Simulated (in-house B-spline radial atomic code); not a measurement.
Ionisation energies with and without relativity, with size and susceptibility from the Dirac run. Dirac energy differences include first-order Breit, QED and recoil terms. NIST's values go from ground level to ground level; the uncertainty of those that are theory runs from under 0.1 % in few-electron ions to several per cent in heavy many-electron ones. Computed with an all-electron radial atomic-structure program (B-spline basis): non-relativistic Hartree-Fock and Dirac-Hartree-Fock, averages of the configuration (point nuclei without relativity, finite nuclei with it).

For ions that NIST doesn't list, the configuration is carried over from the isoelectronic series.

```
ion           configuration     configuration after  ionisation non-relativistic (eV)  ionisation Dirac Breit and QED (eV)  tabulated value (eV)    tabulated kind  radius at density 0.001 (bohr)  diamagnetic susceptibility (10⁻⁶ cm³/mol)
Si+            [Ne] 3s2 3p1                [Ne] 3s2                            15.707                               15.695              16.34585          measured                           3.955                                    -15.898
 S+            [Ne] 3s2 3p3            [Ne] 3s2 3p2                            21.340                               21.325              23.33788          measured                           3.711                                    -16.658
Ar+            [Ne] 3s2 3p5            [Ne] 3s2 3p4                            27.418                               27.400              27.62967          measured                           3.427                                    -15.935
Ge+       [Ar] 3d10 4s2 4p1           [Ar] 3d10 4s2                            15.151                               15.142              15.93461          measured                           3.987                                     -22.57
Yb+           [Xe] 4f14 6s1               [Xe] 4f14                            10.518                               11.269              12.17919          measured                           4.396                                    -40.838
Tl+      [Xe] 4f14 5d10 6s2      [Xe] 4f14 5d10 6s1                            15.709                               18.372               20.4283          measured                           4.011                                    -41.523
Bi+  [Xe] 4f14 5d10 6s2 6p2  [Xe] 4f14 5d10 6s2 6p1                            14.600                               14.824                16.703          measured                           4.376                                    -48.272
At+  [Xe] 4f14 5d10 6s2 6p4  [Xe] 4f14 5d10 6s2 6p3                            17.765                               18.099                 17.88    semi-empirical                           4.343                                    -50.983
Rf+       [Rn] 5f14 6d1 7s2           [Rn] 5f14 7s2                            16.216                               12.842                 14.35  tabulated theory                           4.643                                    -57.615
Sg+       [Rn] 5f14 6d3 7s2       [Rn] 5f14 6d3 7s1                            12.238                               15.838                  17.1    semi-empirical                           4.503                                    -57.842
Lv+  [Rn] 5f14 6d10 7s2 7p3  [Rn] 5f14 6d10 7s2 7p2                            14.938                               16.136                     -                 -                           4.535                                    -64.529
```

Time and hardware: 44 timed runs behind this needed 0.03 to 3.6 s of wall time each (median 0.53 s), on one thread (processor not recorded).
